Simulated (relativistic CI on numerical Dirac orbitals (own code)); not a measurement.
**Slater and spin-orbit integrals, Fr LXIII**

These numbers are calculated, not measured: Dirac-Coulomb-Breit CI, KLI orbitals optimised for each configuration, model QED (radiative potential, 1s self-energy scaled to tabulated hydrogen-like ionisation energies), unscaled Slater integrals (own radial code, finite nucleus).

Slater integrals F^k, G^k are unscaled and averaged over j, outside the closed core [Ne]; ζ comes from projecting the Hamiltonian with its Breit term on Σ l·s of the shell.

- 3s2 3p6 3d7: F^2(3d,3d) = 725940, F^4(3d,3d) = 468780, ζ(3d) = 482980 cm⁻¹; <r>(3d) = 0.1406, <r^2>(3d) = 0.02291 (bohr units).
- 3s2 3p5 3d8: ζ(3p) = 3.8274e+06, F^2(3d,3d) = 725130, F^4(3d,3d) = 468230, F^2(3p,3d) = 630840, G^1(3p,3d) = 672530, G^3(3p,3d) = 447870, ζ(3d) = 479970 cm⁻¹; <r>(3p) = 0.1554, <r^2>(3p) = 0.02812, <r>(3d) = 0.1407, <r^2>(3d) = 0.02296 (bohr units).
- 3s2 3p4 3d9: F^2(3p,3p) = 622880, ζ(3p) = 3.8262e+06, F^2(3p,3d) = 630460, G^1(3p,3d) = 672560, G^3(3p,3d) = 447760, ζ(3d) = 476980 cm⁻¹; <r>(3p) = 0.1555, <r^2>(3p) = 0.02815, <r>(3d) = 0.1409, <r^2>(3d) = 0.02301 (bohr units).

Q: Give the Racah parameters of the d shell in 3s2 3p6 3d7.

A: B = F²/49 − 5F⁴/441 = 9500 cm⁻¹ and C = 35F⁴/441 = 37205 cm⁻¹.

Averages of the first 10 configurations, taken without configuration mixing, which lowers the lowest level and can move excited configurations by several eV; other configurations of the list can lie among them:

| Configuration | Parity | States | Average energy above the lowest level (eV) |
| --- | --- | --- | --- |
| 3s2 3p6 3d7 | even | 120 | 194.8 |
| 3s2 3p5 3d8 | odd | 270 | 967.4 |
| 3s2 3p4 3d9 | even | 150 | 1750.2 |
| 3s 3p6 3d8 | even | 90 | 1749.2 |
| 3p6 3d9 | even | 10 | 3317.3 |
| 3s 3p5 3d9 | odd | 120 | 2519.8 |
| 3s2 3p6 3d6 4s | even | 420 | 2809.5 |
| 3s2 3p6 3d6 4p | odd | 1260 | 3107.4 |
| 3s2 3p4 3d8 4s | even | 1350 | 4341.8 |
| 3s2 3p6 3d6 4d | even | 2100 | 3404.4 |

The calculation behind this took 1.4 s (wall time) on one thread (processor not recorded).
